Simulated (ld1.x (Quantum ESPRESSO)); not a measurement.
## Configuration tests for C (ultrasoft)

```json
{
  "Element": "carbon",
  "Generator": "ld1.x (Quantum ESPRESSO) 7.5",
  "Type": "ultrasoft",
  "Functional": "LDA (PZ)",
  "Relativity": "non-relativistic",
  "Frozen core": "[He]",
  "Valence charge": "4",
  "Reference configuration": "2s2 2p1.5 (charge +0.5)",
  "Partial waves": "2s (bound): rcut 0.70, rcutus 0.85 bohr; 2s channel at -0.65 Ry: rcut 0.70, rcutus 0.85 bohr; 2p (bound): rcut 1.15, rcutus 1.60 bohr; 2p channel at 1.35 Ry: rcut 1.15, rcutus 1.60 bohr; 3d channel at 0.25 Ry: rcut 1.65, rcutus 1.75 bohr",
  "Local potential": "all-electron potential smoothed inside 0.85 bohr (lloc = -1)",
  "Core correction": "none",
  "Augmentation charge": "PSQ, radius 0.80 bohr"
}
```

Energies are relative to the spin-unpolarised reference configuration 2s2 2p1.5; without spin polarisation the order of configurations can differ from experiment. Spin-polarised rows fill each open shell by Hund’s rule, majority spin first. Not all tests gave a result: test run stopped at test 9 of 9 (negative rho), 2 before it not solved. Left out of the table: 2s2 2p2 (solver errors, printed error -115 eV); 2s2 2p2.3 (solver errors, printed error -139 eV). The frozen-core shift is the all-electron ΔE with the core orbitals held at their reference shape minus the fully relaxed ΔE.

Its overlap operator is not positive definite in a basis up to 400 Ry (lowest eigenvalue d -8.94), so the file is unfit for use: the generalised eigenproblem breaks down once the basis is large enough, and its test numbers describe a broken file.

```csv
valence configuration,charge,ΔE all-electron (eV),error AE − PS (meV),frozen-core shift (meV)
2s2 2p1,+1,6.961,+3.9,+0.1
2s2 2p0,+2,31.224,+86,+3.4
2s1 2p0,+3,79.172,+254,+21
2s1 2p2,+1,15.438,+21,+0.8
2s1 2p3,0,4.196,+32,+0.4
2s2 2p1.5 (spin-polarised),+0.5,-0.755,+101,+1.2
```

Note: ghost state, extra bound levels that the all-electron valence spectrum of the same l lacks: s at -80.3 eV (d not tested). A true bound ghost makes a file unfit for plane-wave use.

Timing: the run behind this needed 1.9 s of wall time on one thread (processor not recorded).
